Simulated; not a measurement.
All-electron atom: Mc in [Rn] 5f14 6d10 7s1.5 7p3 7d0.5 (fractional occupations, a model configuration).

Calculated with a radial shooting solver on a logarithmic mesh with Libxc functionals: scalar-relativistic Kohn-Sham, PBE, spin-polarised, spherical densities, finite nucleus; open shells are filled with parallel spins first (spin-orbit coupling, left out, can overturn this in heavy ions); Fermi nuclear charge, rms radius 6.1 fm (estimated from 0.836 A^(1/3) + 0.57 fm).

Energy parts (hartree):
part                        energy
total                  -50426.2349
kinetic                 68430.2020
electron-nucleus      -135878.5516
Hartree                 17740.6360
exchange-correlation     -718.5213

Orbitals (lengths in bohr, moments of r in powers of bohr; <r^-3> diverges for s and p1/2; r(max) is where P^2 peaks):
\begin{tabular}{lrrrr}
orbital & occ. & eigenvalue (hartree) & r(max) & <r^-3> \\ \hline
1s up & 1 & -7601.839 & 0.004877 & - \\
1s down & 1 & -7601.837 & 0.004877 & - \\
2s up & 1 & -1569.106 & 0.03246 & - \\
2s down & 1 & -1569.105 & 0.03246 & - \\
2p up & 3 & -1154.749 & 0.03070 & 132400 \\
2p down & 3 & -1154.748 & 0.03070 & 132400 \\
3s up & 1 & -423.6041 & 0.09458 & - \\
3s down & 1 & -423.6033 & 0.09459 & - \\
3p up & 3 & -313.5095 & 0.1042 & 35270 \\
3p down & 3 & -313.5087 & 0.1042 & 35270 \\
3d up & 5 & -250.4417 & 0.08664 & 2963 \\
3d down & 5 & -250.4410 & 0.08664 & 2963 \\
4s up & 1 & -122.9114 & 0.2100 & - \\
4s down & 1 & -122.9103 & 0.2100 & - \\
4p up & 3 & -87.33962 & 0.2376 & 10360 \\
4p down & 3 & -87.33848 & 0.2376 & 10360 \\
4d up & 5 & -63.37750 & 0.2407 & 824.2 \\
4d down & 5 & -63.37631 & 0.2407 & 824.2 \\
4f up & 7 & -41.64560 & 0.2023 & 193.4 \\
4f down & 7 & -41.64447 & 0.2023 & 193.4 \\
5s up & 1 & -32.97408 & 0.4171 & - \\
5s down & 1 & -32.97219 & 0.4171 & - \\
5p up & 3 & -21.05586 & 0.4818 & 3022 \\
5p down & 3 & -21.05402 & 0.4818 & 3022 \\
5d up & 5 & -12.23524 & 0.5290 & 214.5 \\
5d down & 5 & -12.23283 & 0.5289 & 214.5 \\
6s up & 1 & -6.59966 & 0.8168 & - \\
6s down & 1 & -6.59488 & 0.8169 & - \\
5f up & 7 & -4.22956 & 0.5767 & 38.17 \\
5f down & 7 & -4.22636 & 0.5767 & 38.18 \\
6p up & 3 & -3.27170 & 0.9940 & 649.8 \\
6p down & 3 & -3.26603 & 0.9941 & 651.0 \\
6d up & 5 & -0.91700 & 1.253 & 29.61 \\
6d down & 5 & -0.89463 & 1.248 & 30.48 \\
7s up & 1 & -0.80032 & 1.809 & - \\
7s down & 0.5 & -0.74277 & 1.786 & - \\
7p up & 3 & -0.25772 & 2.578 & 61.15 \\
7p down & 0 & -0.18109 & 2.569 & 61.77 \\
7d up & 0.5 & -0.01640 & 9.853 & 0.2486 \\
\end{tabular}

The highest occupied level is 7d up at -0.446 eV. The configuration is held as typed, so some empty levels lie below it. The density falls to 0.001 e/bohr^3 at r = 4.79 bohr. Summed over all electrons, <r^2> = 159.6 bohr^2, which gives a Langevin (diamagnetic) susceptibility term of -126 x 10^-6 cm^3/mol. The electron density at the nucleus is 5.385e+07 e/bohr^3 (large components only). Spin moment in Bohr magnetons: 4. The spin density at the nucleus is 1586 e/bohr^3 (1s 0, 2s 5, 3s 2, 4s 0, 5s 2, 6s 3, 7s 1574).

Run time: the run behind this took 0.43 s of wall time on one thread (processor not recorded).
